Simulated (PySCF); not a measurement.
Dipole polarisabilities along the 6p block, charge +1

Calculated with PySCF 2.14 for the ground configurations, without spin-orbit coupling: coupled response for Hartree-Fock and DFT. Mean α in bohr³, C₆ of like pairs in atomic units.

```csv
species,α UHF,α PBE,α PBE0,C₆ UHF,C₆ PBE,C₆ PBE0
"Tl⁺ [Xe] 4f14 5d10 6s2 (aug-cc-pVQZ-PP with one added diffuse shell each of s, p, d, f, g type with ECP60MDF, ECP)",24.05,19.99,20.70,192.0,159.4,164.8
"Pb⁺ [Xe] 4f14 5d10 6s2 6p1 (aug-cc-pVQZ-PP with one added diffuse shell each of s, p, d, f, g type with ECP60MDF, ECP)",28.78,27.94,27.63,250.4,237.3,235.9
"Bi⁺ [Xe] 4f14 5d10 6s2 6p2 (aug-cc-pVQZ-PP with one added diffuse shell each of s, p, d, f, g type with ECP60MDF, ECP)",27.62,28.02,27.46,256.8,257.5,252.6
"Po⁺ [Xe] 4f14 5d10 6s2 6p3 (aug-cc-pVQZ-PP with one added diffuse shell each of s, p, d, f, g type with ECP60MDF, ECP)",25.17,26.03,25.43,242.3,250.0,243.8
"At⁺ [Xe] 4f14 5d10 6s2 6p4 (aug-cc-pVQZ-PP with one added diffuse shell each of s, p, d, f, g type with ECP60MDF, ECP)",23.64,24.63,24.07,233.8,244.6,238.2
"Rn⁺ [Xe] 4f14 5d10 6s2 6p5 (aug-cc-pVQZ-PP with one added diffuse shell each of s, p, d, f, g type with ECP60MDF, ECP)",21.61,22.59,22.08,217.0,228.5,222.5
```

The values depend on the diffuse functions of the basis.
